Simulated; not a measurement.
Question: All-electron atom: Cm3+ in [Rn] 5f7. All-electron calculation, scalar-relativistic Kohn-Sham, r2SCAN, spin-polarised, spherical densities, finite nucleus; open shells are filled with parallel spins first (spin-orbit coupling, left out, can overturn this in heavy ions); meta-GGA in the generalised Kohn-Sham scheme; Fermi nuclear charge, rms radius 5.8153 fm. Program: a radial shooting solver on a logarithmic mesh with Libxc functionals. Some entries of the table are withheld. Estimate them.

| orbital | occ. | eigenvalue (eV) | <1/r> (bohr^-1) | <r> (bohr) |
|---|---|---|---|---|
| 1s down | 1 | -128866.8 | 132.6 | 0.01280 |
| 1s up | 1 | -128866.8 | 132.6 | 0.01280 |
| 2s down | 1 | -24556.52 | 31.31 | 0.05370 |
| 2s up | 1 | -24556.51 | 31.31 | 0.05370 |
| 2p up | 3 | -20096.12 | 25.51 | 0.05065 |
| 2p down | 3 | -20096.12 | 25.51 | 0.05065 |
| 3s up | 1 | -6321.718 | 11.51 | 0.1386 |
| 3s down | 1 | -6320.505 | 11.51 | 0.1386 |
| 3p up | 3 | -5092.027 | 9.888 | 0.1438 |
| 3p down | 3 | -5090.751 | 9.889 | 0.1438 |
| 3d up | 5 | -4089.379 | 9.115 | 0.1312 |
| 3d down | 5 | -4088.411 | 9.116 | 0.1312 |
| 4s up | 1 | -1679.726 | 5.030 | 0.2987 |
| 4s down | 1 | -1679.167 | 5.027 | 0.2988 |
| 4p up | 3 | -1277.318 | 4.383 | 0.3233 |
| 4p down | 3 | -1276.969 | 4.381 | 0.3234 |
| 4d up | 5 | -893.9505 | 3.955 | 0.3349 |
| 4d down | 5 | -893.5070 | 3.954 | 0.3349 |
| 4f up | 7 | -497.4283 | 3.612 | 0.3276 |
| 4f down | 7 | -496.4391 | 3.611 | 0.3276 |
| 5s up | 1 | -403.2684 | 2.282 | 0.6167 |
| 5s down | 1 | -399.8686 | 2.297 | 0.6139 |
| 5p up | 3 | -277.4321 | 1.960 | 0.6951 |
| 5p down | 3 | -272.6615 | 1.975 | 0.6915 |
| 5d up | 5 | -149.3609 | 1.643 | 0.8069 |
| 5d down | 5 | -143.5033 | 1.655 | 0.8035 |
| 6s up | 1 | -82.8626 | 0.9907 | 1.338 |
| 6s down | 1 | -78.1191 | 0.9668 | 1.365 |
| 6p up | 3 | -51.5600 | 0.7917 | 1.632 |
| 6p down | 3 | -48.3737 | 0.7665 | 1.675 |
| 5f up | 7 | -32.5559 | 1.117 | 1.180 |
| 5f down | 0 | -26.8431 | 1.090 | 1.226 |
| 6d up | 0 | (1) | (2) | 2.339 |
| 7s up | 0 | -22.5469 | 0.4143 | 3.071 |
| 6d down | 0 | (3) | (4) | 2.399 |
| 7s down | 0 | -20.7059 | 0.4093 | 3.159 |

Answer: 
(1) 6d up eigenvalue (eV): -23.1869
(2) 6d up <1/r> (bohr^-1): 0.5413
(3) 6d down eigenvalue (eV): -21.1046
(4) 6d down <1/r> (bohr^-1): 0.5272

Time and hardware: the calculation behind this took 0.31 s (wall time) on one thread (processor not recorded).
